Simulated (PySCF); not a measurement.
## At: ionisation energy

At [Xe] 4f14 5d10 6s2 6p5 (2P) → At⁺ [Xe] 4f14 5d10 6s2 6p4 (3P), as a difference of total energies. Computed with PySCF 2.14 in aug-cc-pVQZ-DK3 (10s9p7d4f2g, 118 functions), with the spin-free X2C one-electron Hamiltonian (Gaussian nucleus). The calculations carry no spin-orbit coupling.

```tsv
method	ionisation energy (eV)	difference from reference (eV)
UHF	8.984	-0.334
B3LYP	10.086	+0.768
TPSSh	9.961	+0.643
```

Reference: 9.318 eV (measured; NIST Atomic Spectra Database, ionization energies).

Spin-orbit coupling is strong in these open shells (close to jj coupling). The scalar numbers leave it out and a first-order estimate fails, so it can dominate the gap to the real levels.
